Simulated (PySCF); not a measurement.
Al(H)(Cl)2(MeCN) (C2H4AlCl2N), SMILES CC#N.[Cl][AlH][Cl] (of its parts, which are bonded in the computed structure), neutral, multiplicity 1.

The structure is a stationary point at B3LYP-D3(BJ)/def2-SVP. The structure was generated by enumeration; whether it is a known compound was not checked.

Two levels are set side by side: PBE/def2-TZVP (PySCF) and M06-2X/def2-TZVP (PySCF). Same geometry, gas phase. Differences are taken from unrounded values.

```json
[
 {"quantity": "orbital gap (eV)", "M06-2X": "8.86"},
 {"quantity": "highest occupied level (eV)", "M06-2X": "-9.19"},
 {"quantity": "lowest empty level (eV)", "M06-2X": "-0.34"},
 {"quantity": "dipole moment (D)", "M06-2X": "9.61"},
 {"quantity": "mean polarisability (bohr³)", "M06-2X": "76.5"}
]
```

### Question
What does PBE give, and how far is it from M06-2X? (Estimate from the structure and the level; the computed values follow.)

### Answer

| quantity | PBE | PBE minus M06-2X |
|---|---|---|
| orbital gap (eV) | 4.23 | -4.63 |
| highest occupied level (eV) | -6.61 | 2.58 |
| lowest empty level (eV) | -2.39 | -2.05 |
| dipole moment (D) | 9.26 | -0.35 |
| mean polarisability (bohr³) | 82.3 | 5.7 |

PBE's occupied levels lie high since its potential decays too fast outside the molecule; exact exchange lowers them and widens the gap. PBE's more diffuse valence density responds more strongly to a field. Differences between two approximate levels are no errors against the true value.

Rough cost on one machine, each run with all the roots and properties that it gave: M06-2X against PBE about 3 times.
